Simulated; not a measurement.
Frontier orbitals of C2H6AlFO (`C[O][Al]([CH3])[F]`).

Z-matrix (Å, degrees):
```
C
O 1 1.398
H 1 1.096 2 112.5
H 1 1.095 2 110.0 3 120.6
H 1 1.095 2 110.0 3 -120.7
Al 2 1.678 1 136.5 3 -0.1
F 6 1.654 2 117.9 1 0.1
C 6 1.930 2 121.5 1 -179.9
H 8 1.093 6 111.0 2 -121.9
H 8 1.094 6 110.9 2 119.6
H 8 1.091 6 111.5 2 -1.1
```

Charge 0, multiplicity 1. All single points use the PBE0-D4/def2-TZVP geometry. It is one conformer, not always the lowest. Basis def2-TZVPP, the Gaussian-basis code of the program.

Orbital energies of one run (eV). Highest occupied ones, from the top: -8.01, -8.16, -8.70, -10.78, -10.88, -11.11, -11.14, -12.09, -12.17, -12.17, -13.26, -18.34, -18.80, -27.07. Empty: -0.48, -0.06, 1.20, 1.73, 1.91, 2.71.

Which functional gave them?
A. ωB97X-V
B. BHLYP
C. BLYP
D. B3LYP

D. HOMO energies: B3LYP -8.01, BLYP -6.62, BHLYP -9.74, ωB97X-V -10.74 eV.

B3LYP here is the variant with VWN-RPA as its local correlation; programs differ in this.

Wall-clock times of runs on this molecule (11 atoms): PBE0-D4/def2-TZVPP single point, 1.9 s; PBE0-D4/def2-TZVP vibrational analysis, 1.7 min. They ran on 4 threads of Arm Neoverse V2. The hosts were shared with other jobs. The program was a development build.
